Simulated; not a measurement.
CH6O2SSi, singlet: at the end structure of a reaction step.

Input (in.yaml):

```yaml
crystal:
  periodic: [false, false, false]
  atoms:
    - {symbol: H, position_ang: [-0.741016, -1.912587, -1.091636]}
    - {symbol: O, position_ang: [-0.946776, -0.437369, 0.110938]}
    - {symbol: C, position_ang: [0.036832, 0.256548, 0.263958]}
    - {symbol: Si, position_ang: [-0.022003, 1.748508, 1.479485]}
    - {symbol: S, position_ang: [1.573588, 0.005681, -0.561004]}
    - {symbol: H, position_ang: [1.165469, -1.083088, -1.271882]}
    - {symbol: O, position_ang: [-0.209668, -2.439765, -1.711392]}
    - {symbol: H, position_ang: [-1.092715, 2.655701, 1.002302]}
    - {symbol: H, position_ang: [1.288918, 2.442048, 1.500007]}
    - {symbol: H, position_ang: [-0.356828, 1.207541, 2.817940]}
    - {symbol: H, position_ang: [-0.695902, -2.443318, -2.538715]}
basis:
  gaussian: {orbitals: "def2-QZVPP.json"}
correlation: {method: mp2}
```

The basis file named in the input lies beside it (Basis Set Exchange, JSON).

Command:

```bash
dft run in.yaml --threads 8 --pin off --events-out ev --progress --plain --max-ram 19148MiB
```

The run's output:

```
Functional definition: HF
  name "HF"
  cite "Fock, Z. Phys. 61, 126 (1930) doi:10.1007/BF01340294"
  parent pbe
  exchange = exact_x
  correlation = 0
2955 factors; integrals over basis functions are off by at most 7.9e-4 eV
mean field evaluation 1: about -23877.4344 eV, gradient 4.8e1 eV
mean field evaluation 2: about -23877.5959 eV, gradient 4.8e1 eV
mean field evaluation 4: about -23882.5333 eV, gradient 5.4e0 eV
mean field evaluation 8: about -23882.6716 eV, gradient 6.9e-1 eV
mean field evaluation 16: about -23882.6771 eV, gradient 1.4e-6 eV
mean field -23882.67706219 eV, -877.6721937755 hartree, gradient 1.4e-6 eV, S^2 0.000000; 0 other end points of the search recorded, 0 dependent functions left out
13 core orbitals not correlated: weight in the atoms' cores, before any rotation towards them, 1.000 or more for the frozen orbitals, at most 0.000 for the correlated occupied ones
reference -23882.67706219 eV, -877.6721937755 hartree; 16, 16 occupied and 462, 462 virtual orbitals, 2955 factors
second order -28.14877725 eV of doubles, -0.00000000 eV of singles
Total energy: -23910.82583944 eV, -878.7066422596 hartree
```

The run took 13 s on 8 CPU threads of an AMD EPYC 7R43 (shared host), with 2.9 GiB of host memory at its peak.
